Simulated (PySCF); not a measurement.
Isomers of CH9NOSi2.

All values: wB97X-D/def2-SVPD (PySCF) at GFN2-xTB geometries, gas phase, one conformer each. Core orbitals are frozen in the response; Δα² is half the sum of the squared differences of the principal polarisabilities.

(1) Rank by polarisability anisotropy Δα, lowest first.
A. `[CH3:1][N:2]([SiH3:3])[SiH2:4][OH:5]` with C1–N2–Si4–O5 -173°, N2–Si4–O5–H 47°
B. `[CH3:1][Si@H:2]([NH2:3])[O:4][SiH3:5]` with C1–Si2–N3–H 55° and -166°, C1–Si2–O4–Si5 76°
C. `[CH3:1][O:2][SiH2:3][NH:4][SiH3:5]` with C1–O2–Si3–N4 -179°, O2–Si3–N4–Si5 -173°
D. `[CH3:1][O:2][Si@H:3]([NH2:4])[SiH3:5]` with C1–O2–Si3–N4 -59°, O2–Si3–N4–H 53° and -168°

(2) Rank by dipole moment, lowest first.
A. `[CH3:1][N:2]([SiH3:3])[SiH2:4][OH:5]` with C1–N2–Si4–O5 -173°, N2–Si4–O5–H 47°
B. `[CH3:1][NH:2][SiH2:3][O:4][SiH3:5]` with C1–N2–Si3–O4 180°, N2–Si3–O4–Si5 79°
C. `[CH3:1][O:2][Si@H:3]([NH2:4])[SiH3:5]` with C1–O2–Si3–N4 -59°, O2–Si3–N4–H 53° and -168°

Answers

(1) B (1.24 Å³), A (1.93 Å³), D (2.69 Å³), C (3.33 Å³).

(2) B (1.16 D), A (1.47 D), C (2.20 D).

All values together:

```json
{"SMILES": "CO[SiH2]N[SiH3]", "μ (D)": "1.10", "HOMO (eV)": "-9.21", "LUMO (eV)": "1.70", "α (Å³)": "11.15", "Δα (Å³)": "3.33"}
{"SMILES": "CN([SiH3])[SiH2]O", "μ (D)": "1.47", "HOMO (eV)": "-8.86", "LUMO (eV)": "1.77", "α (Å³)": "11.06", "Δα (Å³)": "1.93"}
{"SMILES": "CO[Si@H](N)[SiH3]", "μ (D)": "2.20", "HOMO (eV)": "-9.17", "LUMO (eV)": "1.70", "α (Å³)": "11.83", "Δα (Å³)": "2.69"}
{"SMILES": "CN[SiH2]O[SiH3]", "μ (D)": "1.16", "HOMO (eV)": "-8.70", "LUMO (eV)": "1.85", "α (Å³)": "11.02", "Δα (Å³)": "2.48"}
{"SMILES": "C[Si@H](N)O[SiH3]", "μ (D)": "1.23", "HOMO (eV)": "-9.36", "LUMO (eV)": "1.89", "α (Å³)": "10.98", "Δα (Å³)": "1.24"}
```

Conformers: `[CH3:1][O:2][SiH2:3][NH:4][SiH3:5]` with C1–O2–Si3–N4 -179°, O2–Si3–N4–Si5 -173°; `[CH3:1][N:2]([SiH3:3])[SiH2:4][OH:5]` with C1–N2–Si4–O5 -173°, N2–Si4–O5–H 47°; `[CH3:1][O:2][Si@H:3]([NH2:4])[SiH3:5]` with C1–O2–Si3–N4 -59°, O2–Si3–N4–H 53° and -168°; `[CH3:1][NH:2][SiH2:3][O:4][SiH3:5]` with C1–N2–Si3–O4 180°, N2–Si3–O4–Si5 79°; `[CH3:1][Si@H:2]([NH2:3])[O:4][SiH3:5]` with C1–Si2–N3–H 55° and -166°, C1–Si2–O4–Si5 76°.

Time and hardware: 5 timed runs behind this (TDDFT wB97X-D/def2-SVPD; inputs of 14 atoms) took 25 to 30 s of wall time each (median 25 s), on one thread of Arm Neoverse V1 (where recorded). Some hosts were shared with other jobs, which can slow a run.
